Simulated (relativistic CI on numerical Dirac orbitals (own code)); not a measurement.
**Line list: Electric-dipole lines, Ts XCII**

Method of calculation: Dirac-Coulomb-Breit CI, orbitals from a KLI potential per configuration, a model potential for QED, unscaled Slater integrals (own radial code, finite nucleus).

Configurations in the expansion (outside the closed core [Ne]): 3s²3p⁶3d⁸, 3s²3p⁵3d⁹, 3s²3p⁴3d¹⁰, 3s3p⁶3d⁹, 3s²3p⁶3d⁷4s, 3p⁶3d¹⁰, 3s3p⁵3d¹⁰, 3s²3p⁶3d⁷4p, 3s²3p⁶3d⁷4d, 3s²3p⁴3d⁹4s, 3s²3p⁵3d⁸4s, 3s²3p⁶3d⁶4s², 3s²3p⁶3d⁷4f, 3s²3p⁴3d⁹4p, 3s²3p⁶3d⁶4s4p, 3s²3p⁵3d⁸4p. Levels of other configurations are missing.

```
λ vac (nm)                  Lower                   Upper   A (s⁻¹)  log gf  S velocity/length
   0.21872      3s²3p⁶3d⁸ ¹G4 [6]  3s²3p⁵3d⁸4s ³F°3 [191]  2.09e+14    0.02               0.95
   0.21881      3s²3p⁶3d⁸ ³F4 [1]   3s²3p⁵3d⁸4s ³D°3 [99]  2.40e+14    0.08               0.95
   0.21901      3s²3p⁶3d⁸ ³F3 [4]  3s²3p⁵3d⁸4s ³G°3 [183]  1.37e+14   -0.16               0.96
   0.21914      3s²3p⁶3d⁸ ³F4 [1]   3s²3p⁵3d⁸4s ³F°4 [96]  1.14e+14   -0.13               0.96
   0.21969      3s²3p⁶3d⁸ ¹G4 [6]  3s²3p⁵3d⁸4s ¹G°4 [186]  2.50e+14    0.21               0.96
   0.22013      3s²3p⁶3d⁸ ³F3 [4]  3s²3p⁵3d⁸4s ³D°2 [175]  2.28e+14   -0.08               0.95
   0.22071      3s²3p⁶3d⁸ ³F4 [1]   3s²3p⁵3d⁸4s ³F°4 [93]  2.14e+14    0.15               0.95
   0.22107      3s²3p⁶3d⁸ ¹G4 [6]  3s²3p⁵3d⁸4s ¹H°5 [173]  2.59e+14    0.32               0.96
   0.22113      3s²3p⁶3d⁸ ³F4 [1]   3s²3p⁵3d⁸4s ⁵F°5 [91]  8.56e+13   -0.16               0.96
   0.22125      3s²3p⁶3d⁸ ³F3 [4]  3s²3p⁵3d⁸4s ³G°4 [160]  1.85e+14    0.09               0.96
   0.22171      3s²3p⁶3d⁸ ¹D2 [2]   3s²3p⁵3d⁸4s ³D°3 [92]  2.00e+14    0.01               0.95
   0.22195      3s²3p⁶3d⁸ ³F4 [1]   3s²3p⁵3d⁸4s ³G°5 [85]  2.32e+14    0.28               0.95
   0.24027      3s²3p⁶3d⁸ ³F4 [1]   3s²3p⁶3d⁷4p ³G°5 [61]  1.15e+14    0.04               0.99
   0.24082      3s²3p⁶3d⁸ ¹G4 [6]  3s²3p⁶3d⁷4p ¹G°4 [111]  1.40e+14    0.04               0.99
   0.24093      3s²3p⁶3d⁸ ³F4 [1]   3s²3p⁶3d⁷4p ³F°4 [55]  9.37e+13   -0.13               0.99
   0.28609      3s²3p⁶3d⁸ ³F2 [8]     3s²3p⁵3d⁹ ³D°1 [73]  3.50e+14    0.11               0.93
   0.28702      3s²3p⁶3d⁸ ³F3 [4]     3s²3p⁵3d⁹ ³F°3 [33]  1.12e+14   -0.01               0.94
   0.28748    3s²3p⁵3d⁹ ³F°3 [15]    3s²3p⁴3d¹⁰ ¹D2 [165]  4.12e+14    0.41               0.98
   0.28765      3s²3p⁶3d⁸ ³F3 [4]     3s²3p⁵3d⁹ ³P°2 [32]  1.31e+14   -0.09               0.93
   0.28858      3s²3p⁶3d⁸ ¹G4 [6]     3s²3p⁵3d⁹ ³F°3 [33]  2.79e+14    0.39               0.93
   0.28885      3s²3p⁶3d⁸ ³P2 [5]     3s²3p⁵3d⁹ ³P°2 [32]  1.57e+14   -0.01               0.94
   0.29068      3s²3p⁶3d⁸ ³F2 [8]     3s²3p⁵3d⁹ ³F°2 [72]  1.99e+14    0.10               0.94
   0.30217    3s²3p⁵3d⁹ ¹D°2 [11]       3s3p⁶3d⁹ ¹D2 [71]  1.84e+14    0.10               1.01
   0.30266    3s²3p⁵3d⁹ ³F°4 [10]       3s3p⁶3d⁹ ³D3 [70]  3.13e+14    0.48               0.99
   0.30452    3s²3p⁵3d⁹ ³F°3 [15]      3s3p⁶3d⁹ ³D2 [147]  2.36e+14    0.22               0.97
   0.30623    3s²3p⁵3d⁹ ³D°3 [12]       3s3p⁶3d⁹ ³D3 [70]  1.31e+14    0.11               1.00
   0.76562  3s²3p⁶3d⁷4p ³F°4 [26]   3s²3p⁶3d⁷4d ³D3 [153]  6.14e+13    0.58               0.98
   0.76689  3s²3p⁶3d⁷4p ³F°4 [26]   3s²3p⁶3d⁷4d ³F4 [152]  4.15e+13    0.52               1.00
   0.76747  3s²3p⁶3d⁷4p ³F°3 [31]   3s²3p⁶3d⁷4d ³G4 [163]  5.28e+13    0.62               1.02
   0.76824  3s²3p⁶3d⁷4p ³G°5 [27]   3s²3p⁶3d⁷4d ³G5 [151]  3.45e+13    0.53               1.00
   0.76868  3s²3p⁶3d⁷4p ³D°2 [29]   3s²3p⁶3d⁷4d ³F3 [158]  5.03e+13    0.49               1.02
   0.76923  3s²3p⁶3d⁷4p ³G°5 [27]   3s²3p⁶3d⁷4d ³H6 [150]  5.24e+13    0.78               1.03
   0.80356   3s²3p⁶3d⁷4s ³F4 [21]  3s²3p⁶3d⁷4p ³D°3 [137]  5.47e+13    0.57               0.97
   0.80373   3s²3p⁶3d⁷4s ³F4 [21]  3s²3p⁶3d⁷4p ³F°4 [136]  3.76e+13    0.52               1.00
   0.80421   3s²3p⁶3d⁷4s ⁵F5 [20]  3s²3p⁶3d⁷4p ³G°5 [133]  3.16e+13    0.53               1.00
   0.80512   3s²3p⁶3d⁷4s ³P2 [22]  3s²3p⁶3d⁷4p ³D°3 [139]  4.57e+13    0.49               1.02
   0.80561   3s²3p⁶3d⁷4s ³D3 [24]  3s²3p⁶3d⁷4p ³F°4 [142]  4.79e+13    0.62               1.03
   0.80619   3s²3p⁶3d⁷4s ⁵F5 [20]  3s²3p⁶3d⁷4p ⁵G°6 [132]  4.71e+13    0.78               1.04
   0.80830   3s²3p⁶3d⁷4s ³F4 [21]  3s²3p⁶3d⁷4p ³G°5 [133]  1.89e+13    0.31               1.04
   0.94002   3s²3p⁶3d⁷4s ⁵F5 [20]   3s²3p⁵3d⁸4s ³F°4 [96]  1.67e+13    0.30               0.91
   0.94394      3s²3p⁶3d⁸ ³F4 [1]     3s²3p⁵3d⁹ ³D°3 [12]  1.70e+13    0.20               0.81
   0.96525      3s²3p⁶3d⁸ ¹G4 [6]     3s²3p⁵3d⁹ ³F°3 [15]  1.06e+13    0.02               0.80
   0.96951    3s²3p⁵3d⁹ ³D°3 [12]     3s²3p⁴3d¹⁰ ³P2 [18]  1.86e+13    0.12               0.94
   0.97863      3s²3p⁶3d⁸ ¹D2 [2]     3s²3p⁵3d⁹ ¹D°2 [11]  9.35e+12   -0.17               0.84
   0.97961      3s²3p⁶3d⁸ ³F4 [1]     3s²3p⁵3d⁹ ³F°4 [10]  4.02e+12   -0.28               0.81
```

Terms are leading LS components. Brackets give the number of a level in order of energy, since labels repeat. The list gives strong lines, with weight on those to low levels, among the lowest 200 of 1511 levels, so that lines to higher ones, which can be the strongest, are missing. Levels whose partners in the same complex of configurations lie outside the list can be far off, and so can their lines. Rates are taken at the computed energies, electric ones in the length gauge. A velocity-to-length ratio far from 1 marks an uncertain rate.

At this charge energies of transitions that change n are usually good to better than 1 %, and those within a shell (Δn = 0) to a few per cent.

LS names give the leading component of a level, which can be under half, so a name can repeat, a term be missing and a line seem to break the LS rules.

Time and hardware: the calculation behind this took 0.74 s of wall time on one thread (processor not recorded).
